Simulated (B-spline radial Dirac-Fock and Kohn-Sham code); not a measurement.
# Two-hole binding energies of Th⁺

System: Th⁺, configuration 1s2 2s2 2p6 3s2 3p6 3d10 4s2 4p6 4d10 4f14 5s2 5p6 5d10 6s2 6p6 6d1 7s2.

The computed values come from a radial B-spline solver: ΔSCF Dirac-Fock with Breit, self-energy and vacuum polarisation, finite nucleus, configuration average. U is the two-hole binding energy less the two single-hole energies, the effective repulsion of the holes after relaxation. Each two-hole energy is an average over J within one jj subconfiguration.

```tsv
holes	E(a) (eV)	E(b) (eV)	E(ab) (eV)	U (eV)
1s⁻¹ 2p3/2⁻¹	109659.3	16317.2	126412.0	435.5
1s⁻¹ 3p1/2⁻¹	109659.3	4854.8	114695.1	180.9
1s⁻¹ 3p3/2⁻¹	109659.3	4070.7	113872.6	142.5
1s⁻¹ 3d5/2⁻¹	109659.3	3351.5	113140.3	129.5
2s⁻²	20494.8	20494.8	41297.3	307.8
2p1/2⁻¹ 2p3/2⁻¹	19709.7	16317.2	36352.2	325.3
2p1/2⁻¹ 3s⁻¹	19709.7	5208.6	?	?
2s⁻¹ 3d3/2⁻¹	20494.8	3510.1	24138.6	133.8
3d3/2⁻¹ 3d5/2⁻¹	3510.1	3351.5	6961.4	99.9
3d5/2⁻²	3351.5	3351.5	6799.8	96.9
4f5/2⁻²	361.8	361.8	761.7	38.1
4f5/2⁻¹ 4f7/2⁻¹	361.8	352.6	753.4	39.0
5p1/2⁻¹ 5p3/2⁻¹	252.7	206.4	479.0	20.0
5d3/2⁻¹ 5d5/2⁻¹	111.3	104.4	233.5	17.7
```

Q: Give the missing two-hole energy and U.

A: E(ab) = 25045.9 eV and U = 127.6 eV.
